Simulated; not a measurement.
Neutral dubnium inside a hard spherical wall (all orbitals vanish at R), configuration held at [Rn] 5f14 6d3 7s2 and not refilled when levels cross. Calculated with a radial shooting solver on a logarithmic mesh with Libxc functionals: scalar-relativistic Kohn-Sham, PBEsol, spin-polarised, spherical densities, point nucleus; open shells are filled with parallel spins first (spin-orbit coupling, left out, can overturn this in heavy ions). Eigenvalues in eV for spin up, with the zero of energy where the potential of the charges vanishes at infinity; a dash marks a level that is unbound or too diffuse for the functional's potential to be trusted. A positive occupied level is held by the wall or, in an anion where self-interaction has pushed it up, behind a barrier. The pressure on the wall is -dE/dV.

| R (bohr) | E (hartree) | kinetic (hartree) | e(6p) | e(5f) | e(7s) | e(6d) | e(7p, empty) | e(7d, empty) | pressure (GPa) |
|---|---|---|---|---|---|---|---|---|---|
| free | -39510.6618 | 50209.730 | -37.164 | -23.280 | -6.953 | -3.467 | -1.365 | - | 0 |
| 20 | -39510.6618 | 50209.730 | -37.164 | -23.280 | -6.953 | -3.467 | -1.364 | - | < 0.0001 |
| 12 | -39510.6618 | 50209.730 | -37.157 | -23.272 | -6.948 | -3.461 | -1.321 | 1.957 | 0.000988 |
| 8 | -39510.6565 | 50209.776 | -36.876 | -22.982 | -6.740 | -3.217 | -0.690 | 5.279 | 0.228 |
| 7 | -39510.6445 | 50209.865 | -36.470 | -22.560 | -6.418 | -2.862 | 0.045 | 7.601 | 0.976 |
| 6 | -39510.6048 | 50210.114 | -35.547 | -21.589 | -5.601 | -2.028 | 1.704 | 11.798 | 4.44 |
| 3.5 | -39509.2530 | 50216.202 | -25.677 | -10.571 | 10.301 | 9.579 | 28.709 | 57.424 | 397 |
| 3 | -39507.5686 | 50223.443 | -19.119 | -3.124 | 25.758 | 18.861 | 52.100 | 90.047 | 1350 |
| 2.5 | -39502.9598 | 50242.759 | -5.373 | 11.478 | 61.393 | 38.729 | 101.47 | 153.54 | 5710 |
| 1.5 | -39423.4864 | 50533.190 | 156.55 | 131.67 | 448.14 | 254.85 | 564.91 | 679.83 | 273000 |

Time and hardware: 10 timed runs behind this needed 0.47 to 0.67 s of wall time each (median 0.54 s), on one thread (processor not recorded).
